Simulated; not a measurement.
`C=C(F)C(F)(F)F` + `[OH][SnH2][F]` → `[F][SnH2][O]C(F)(F)F` + `C=CF`  (substitution at a C–C bond)

Computed with an electronic-structure code on PBE0-D4/def2-TZVP structures; ΔE is electronic, products minus reactants. CCSD(T)/CBS is the MP2 limit (def2-TZVPP, def2-QZVPP) plus CCSD(T) − MP2 in def2-TZVPP, frozen cores. DFT in def2-TZVPP. Elements past krypton have def2 core potentials. For Sn outer-core shells are correlated without core-valence functions, which leaves a few kJ/mol of doubt a bond. One conformer a species, not always the lowest.

`C=C(F)C(F)(F)F`:

Cartesian coordinates in Å:
```
C -0.129 -1.316 0.550
C -0.070 -0.002 0.542
F -0.179 0.736 1.644
C 0.125 0.865 -0.673
F 1.230 1.605 -0.558
F 0.231 0.129 -1.778
F -0.903 1.703 -0.830
H -0.271 -1.853 1.478
H -0.034 -1.865 -0.375
```

`[OH][SnH2][F]`:

Cartesian coordinates in Å:
```
O 0.373 0.480 -1.389
Sn -0.189 -0.363 0.276
F 1.091 0.208 1.590
H 0.374 1.440 -1.360
H -1.670 0.261 0.832
H 0.020 -2.026 0.051
```

`[F][SnH2][O]C(F)(F)F`:

```xyz
9

F     1.893    1.477   -1.033
Sn    1.107    0.822    0.575
O     0.223   -0.864    0.001
C    -1.025   -0.904   -0.421
F    -1.910   -0.875    0.595
F    -1.257   -2.012   -1.117
F    -1.337    0.147   -1.213
H     2.369    0.271    1.549
H    -0.063    1.938    1.064
```

`C=CF`:

```xyz
6

C    -0.085   -0.602   -0.350
C     0.004    0.529    0.319
F     1.169    1.154    0.514
H     0.789   -1.078   -0.776
H    -1.053   -1.065   -0.478
H    -0.824    1.062    0.772
```

```tsv
species	r2SCAN-D4 energy (Eh)
`C=C(F)C(F)(F)F`	-514.87246
`[OH][SnH2][F]`	-391.29055
`[F][SnH2][O]C(F)(F)F`	-728.36306
`C=CF`	-177.80964
```

Work out ΔE.

ΔE = (-728.36306) + (-177.80964) − (-514.87246) − (-391.29055) = -0.00969 Eh = -25.4 kJ/mol. CCSD(T)/CBS gives -21.3 kJ/mol.

Largest T1 diagnostic among the species: 0.014.

In def2-TZVPP, CCSD(T) changes the Hartree–Fock value by +16.6 kJ/mol (the triples alone add +1.7 kJ/mol) and MP2 changes it by +19.6 kJ/mol. From PBE to PBE0 (25 % exact exchange), in def2-TZVPP and without D4, ΔE moves by −4.5 kJ/mol.

Wall times of runs on species here (6 to 9 atoms): PBE0-D4/def2-TZVPP single point (4 runs), 1.1 to 6.5 s each on 2 to 4 threads; MP2/def2-QZVPP single point (4 runs), 5.5 to 20 s each on 2 to 4 threads, plus one NVIDIA H100 GPU for one of the runs; CCSD(T)/def2-TZVPP single point (4 runs), 4.6 s to 3.3 min each on 2 to 4 threads, plus one NVIDIA H100 GPU for 2 of the runs; PBE0-D4/def2-TZVP vibrational analysis (3 runs), 30 s to 1.9 min each on 2 to 4 threads. The processor was AMD EPYC 7R13 (where recorded). Some hosts and some GPUs were shared, and the program was a development build.
